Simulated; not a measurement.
A geometry optimisation was started from the structure below. TiFCl3, start shape: square planar, trans Cl/Cl, Cl/F.

```xyz
5

Ti     0.0000    -0.0921     0.0000
Cl     2.6802    -0.0921     0.0000
Cl     0.0000     2.5881     0.0000
Cl    -2.6802    -0.0921     0.0000
F      0.0000    -2.3119     0.0000
```
Charge 0, spin multiplicity 1.

Where does a relaxation with PBE0/def2-TZVP, restricted as run take it?

After 8 energy evaluations the energy has fallen by 109.6 kcal/mol and the intended bonds are there, in a shape that is square planar, trans Cl/Cl, Cl/F. The end point (C2v): first-order saddle, 147i cm⁻¹. The lowest imaginary mode moves mainly F5. The symmetry of the start probably held the run here.
Pushed off the saddle, the structure relaxes by a further 55.3 kcal/mol and now the bonds are those of the previous point, in a shape that is tetrahedral (now against before: Cl–Ti 2.17 against 2.23 Å; sorted bond angles differing by up to 71°). The end point (C3v): minimum.

Final geometry:
```xyz
5

Ti     0.0000    -0.0589     0.0768
Cl     1.7723    -0.2627    -1.1535
Cl     0.0000     1.8818     1.0411
Cl    -1.7723    -0.2627    -1.1535
F      0.0000    -1.2975     1.2864
```

Bonds are judged by distance (1.2 times the sum of covalent radii, 1.32 for bridging hydrogen, 1.5 where pieces are held stiffly; atoms across a flat four-ring of two O, N, S or halogen bridges, and doubly bridged s-block atoms, are not joined).
